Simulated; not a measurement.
Exchange energies: the exact (Fock) value of the Kohn-Sham orbitals and density-functional approximations, in hartree. Species: Sb4+ [Kr] 4d10 5s1; Bi [Hg] 6p3. All-electron calculation, non-relativistic Kohn-Sham, PBE, spin-polarised, spherical densities, point nucleus. Program: a radial shooting solver on a logarithmic mesh with Libxc functionals. Every spin shell is full or empty, so the densities are truly spherical. Functionals are evaluated on that one density, not self-consistently.

| functional | Sb4+ | Bi |
|---|---|---|
| exact | -162.684 | -366.134 |
| LDA | -154.77 | -352.38 |
| SOGGA | -158.95 | -359.56 |
| B86b | -162.63 | -366.06 |
| revTPSS | -161.16 | -362.78 |
| SCAN | -162.93 | -366.27 |
| r2SCAN | -162.50 | -365.41 |
| Tao-Mo | -161.33 | -363.02 |
| MVS | -162.79 | -366.36 |

Time and hardware: of two timed runs behind this, the shorter took 0.3 s of wall time and the longer 0.46 s, on one thread (processor not recorded).
